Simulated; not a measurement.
Bk LV, 43 electrons, occupied as [Kr] 4d7 (the NIST ground configuration). Calculated with a radial shooting solver on a logarithmic mesh with Libxc functionals: scalar-relativistic Kohn-Sham, BLYP, spin-unpolarised, spherical densities, point nucleus.

Normalised radial functions P(r) = r R(r), r in bohr:

```
   r/bohr * 2p (the largest magnitude, 4.29, reaches the edge; | marks zero)
 0.001921 | *
 0.002422 | *
 0.003079 |   *
 0.003914 |    *
 0.004976 |      *
 0.006275 |         *
 0.007978 |             *
  0.01014 |                   *
  0.01289 |                         *
  0.01626 |                                 *
  0.02067 |                                         *
  0.02628 |                                                *
   0.0334 |                                                     *
  0.04212 |                                                      *
  0.05355 |                                                 *
  0.06808 |                                       *
  0.08654 |                         *
   0.1091 |             *
   0.1387 |     *
   0.1764 | *
   0.2242 *
   0.2828 *
   0.3595 *
    0.457 *
   0.5809 *
   0.7326 *
   0.9314 *
```

2p: eigenvalue -23374 eV, 0 radial nodes, <r> = 0.0500 bohr, 90 % of the charge inside 0.0819 bohr.

Time and hardware: the run behind this took 0.13 s on one thread (processor not recorded).
